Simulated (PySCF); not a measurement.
## Assignment exercise: C8H22Al2O2

Bonds: Al1-C2, Al1-C3, Al1-O4, Al1-O10, O4-C5, O4-Al7, C5-C6, Al7-C8, Al7-C9, Al7-O10, O10-C11, C11-C12. C2 carries H13, H14, H15; C3 carries H16, H17, H18; C5 carries H19, H20; C6 carries H21, H22, H23; C8 carries H24, H25, H26; C9 carries H27, H28, H29; C11 carries H30, H31; C12 carries H32, H33, H34.

PySCF 2.14 calculation with σ from GIAO-B3LYP/pcSseg-1 (pcSseg-2 on Al) and PBE0-D3(BJ)/def2-SVP structure; non-relativistic Hamiltonian, single conformer, no solvent, averaged over atoms made equivalent by symmetry, fast rotation or ring inversion.

δ = σ(ref) − σ, references computed at the same level: $^{13}$C, $^{1}$H vs TMS.

Problem. Assign these signals to the numbered atoms. $^{13}$C{$^{1}$H} NMR (computed): δ 60.9 (CH2), 21.0 (CH3), -12.5 (CH3).

Solution. 
60.9 → C5/C11, carbon bonded to C, O, 2 H
21.0 → C6/C12, carbon bonded to C, 3 H
-12.5 → C2/C3/C8/C9, carbon bonded to Al, 3 H

Problem. Assign these signals to the numbered atoms. $^{1}$H NMR (600 MHz, computed): δ 3.70 (q, 4H), 1.26 (t, 6H), -0.69 (s, 12H).

Solution. 
3.70 → H19/H20/H30/H31, hydrogen on a carbon bonded to C, O
1.26 → H21/H22/H23/H32/H33/H34, hydrogen on a carbon bonded to C
-0.69 → H13/H14/H15/H16/H17/H18/H24/H25/H26/H27/H28/H29, hydrogen on a carbon bonded to Al

Shifts are as computed, not scaled to solution data. Of 1328 compounds with measured shifts, 309 miss one by over three times the rms of a fit or turn the order of signals round; such compounds aren't used in these exercises. Signals without a measured value on file couldn't be tested in this way. Multiplicities follow the n + 1 count of equivalent neighbours, as no J values were calculated; m marks all less simple cases, F and P coupling included.

Time and hardware: the B3LYP/pcSseg-1 Al:pcSseg-2 NMR shielding run behind this (34 atoms in its input) took 61 s on 2 threads of Intel Xeon 6975P-C, with a peak memory of 2.8 GiB. The host was shared, so the time is rough.
